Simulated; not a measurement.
The gradient vanishes at this geometry of CH5NSi (point group Cs).

```xyz
8

N      0.0132    -0.5212    -0.2173
C      1.2867     0.0930     0.0274
Si    -1.5407    -0.1874    -0.0645
H      1.4328     0.3506     1.0916
H      1.4188     1.0298    -0.5429
H      2.1081    -0.5844    -0.2612
H     -2.2149     1.0537     0.4594
H     -2.5039    -1.2342    -0.4925
```
Charge 0, spin multiplicity 1.

Q: A frequency calculation with PBE/def2-TZVP, restricted follows. What does it show?

A: First-order saddle, 166i cm⁻¹. Modes (cm⁻¹): 166i, 177, 362, 527, 638, 778 (the lowest ones). The lowest imaginary mode moves mainly H6, H5, H4, H7, H8. Stepping along it and relaxing lowers the energy by 4.77 kJ/mol: the bonds are kept (that point against this one: another conformation, H–C–N–Si torsions 0/122° against 60/180°), and the point group is then Cs (minimum). Another start of this set ends 132.9 kJ/mol lower than the final point (bonds 3 C–H, 1 C–Si, 2 H–N, 1 N–Si; Cs).
